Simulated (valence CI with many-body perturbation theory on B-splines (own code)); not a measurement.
# Ladder of approximations for Sg90+

Computed by relativistic CI+MBPT: six valence electrons over a frozen Dirac-Fock core [Ne], radial functions for each j: 9 s, 9 p, 8 d, 6 f, 3 g, 1 h, with the one-electron correlation potential Σ1, the two-electron term Σ2, the three-electron term Σ3, Breit, model QED; selected CI, second order for the rest, scaled by the run's own slope (own B-spline code, finite nucleus).

The last digits are not significant, and no measured levels were compared; by estimate large intervals hold to a few tenths of a per cent, small ones and those within an open d or f shell to about a per cent. Among the levels kept, up to 1500 cm⁻¹ of a level comes from second order outside the variational space, and about a tenth of that is noise between levels of different J, which matters for small intervals.

Each rung adds one term. CI alone is the Dirac-Coulomb CI over the frozen core; QED comes last and gives the full result, which names the levels. Energies are above (3s^2 3p1/2^2 3p3/2^2) J=2 on the same rung, in eV.

Levels are named by their leading jj configuration (3d3/2^4 stands for four electrons in 3d with j = 3/2), which in mixed levels can hold well under half, so a name can repeat and another be missing.

| Level | CI alone | Σ1 | Σ2 | Σ3 | Breit | QED | Full |
| --- | --- | --- | --- | --- | --- | --- | --- |
| (3s^2 3p1/2^2 3p3/2^2) J=0 | 30.1 | 0.00 | -0.03 | -0.06 | +1.93 | -0.01 | 31.9 |
| (3s^2 3p1/2^2 3p3/2 3d3/2) J=2 | 383.1 | -0.39 | -0.49 | -0.46 | +0.19 | -4.86 | 377.0 |
| (3s^2 3p1/2^2 3p3/2 3d3/2) J=3 | 398.6 | -0.39 | -0.49 | -0.51 | -1.48 | -4.86 | 390.9 |
| (3s^2 3p1/2^2 3p3/2 3d3/2) J=1 | 397.5 | -0.39 | -0.53 | -0.49 | +0.65 | -4.88 | 391.9 |
| (3s^2 3p1/2^2 3p3/2 3d3/2) J=0 | 396.0 | -0.39 | -0.43 | -0.45 | +2.67 | -4.87 | 392.5 |
| (3s^2 3p1/2^2 3d3/2^2) J=2 | 782.7 | -0.78 | -0.96 | -0.98 | +0.49 | -9.73 | 770.8 |
| (3s^2 3p1/2^2 3p3/2 3d5/2) J=4 | 815.4 | 0.00 | -0.38 | -0.53 | -9.46 | -3.93 | 801.1 |
| (3s^2 3p1/2^2 3d3/2^2) J=0 | 821.2 | -0.77 | -0.90 | -1.06 | +4.04 | -9.72 | 812.8 |
| (3s^2 3p1/2^2 3p3/2 3d5/2) J=2 | 829.6 | 0.00 | -0.59 | -0.61 | -8.02 | -3.95 | 816.4 |
| (3s^2 3p1/2^2 3p3/2 3d5/2) J=3 | 857.3 | 0.00 | -0.82 | -0.82 | -8.81 | -3.95 | 842.9 |
| (3s^2 3p1/2^2 3p3/2 3d5/2) J=1 | 874.1 | 0.00 | -0.69 | -0.87 | -6.25 | -3.96 | 862.3 |
| (3s^2 3p1/2^2 3d3/2 3d5/2) J=3 | 1224.4 | -0.39 | -1.11 | -1.13 | -8.29 | -8.81 | 1204.7 |
| (3s^2 3p1/2^2 3d3/2 3d5/2) J=2 | 1241.0 | -0.39 | -1.11 | -1.17 | -7.70 | -8.82 | 1221.8 |
| (3s^2 3p1/2^2 3d3/2 3d5/2) J=4 | 1249.5 | -0.39 | -1.06 | -1.22 | -11.15 | -8.81 | 1226.9 |
| (3s^2 3p1/2^2 3d3/2 3d5/2) J=1 | 1248.2 | -0.39 | -1.14 | -1.18 | -4.68 | -8.82 | 1232.0 |
| (3s^2 3p1/2^2 3d5/2^2) J=4 | 1679.5 | -0.01 | -1.23 | -1.32 | -17.68 | -7.90 | 1651.3 |
| (3s^2 3p1/2^2 3d5/2^2) J=2 | 1693.2 | -0.01 | -1.24 | -1.33 | -14.91 | -7.90 | 1667.8 |
| (3s^2 3p1/2^2 3d5/2^2) J=0 | 1730.1 | 0.00 | -1.06 | -1.36 | -11.11 | -7.89 | 1708.7 |
| (3s^2 3p1/2 3p3/2^3) J=1 | 2186.5 | +0.60 | +0.63 | -0.10 | -22.98 | -0.01 | 2164.6 |

The middle columns are the shifts that each term adds.

Problem. How does the ionisation energy move along the ladder, and which term matters most?

Solution. CI alone 14022, + Σ1 14023, + Σ2 14023, + Σ3 14022, + Breit 14006, + QED 14002 eV. The largest step is Breit, -16 eV. NIST lists 14000 ± 300 eV (theoretical).

Timing: the calculation behind this needed 7.2 min of wall time on one thread of Intel Xeon at 2.3 GHz. The host was shared with other jobs.
